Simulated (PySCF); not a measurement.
HCl3Ge, singlet, at a GFN2-xTB geometry.

PySCF was given this input:
```python
from pyscf import gto, scf, dft, solvent

mol = gto.M(
    atom='''
Ge   -0.029049   -0.004472    0.416877
Cl   -0.207622    1.974789   -0.294308
Cl    1.838375   -0.785497   -0.181350
Cl   -1.568135   -1.179651   -0.422955
H    -0.134932   -0.020774    1.936363
''',
    basis='6-31g',
    charge=0,
    spin=0,
    verbose=4,
)

mf = dft.RKS(mol)
mf.xc = 'pbe0'
mf = mf.PCM()
mf.with_solvent.method = 'COSMO'
mf.with_solvent.eps = 78.3553
mf.kernel()
mf.analyze()
```

Task: What is the computed dipole moment (PBE0/6-31G, COSMO(water) (PySCF))?

Result: 2.80 D

Task: Give the total energy at the level PBE0/6-31G, COSMO(water).

Result: -94073.5340 eV

Task: What is the computed HOMO-LUMO gap (PBE0/6-31G, COSMO(water))?

Result: 7.94 eV

Task: Roughly what does it cost on one core?

Result: roughly 24 core-seconds.
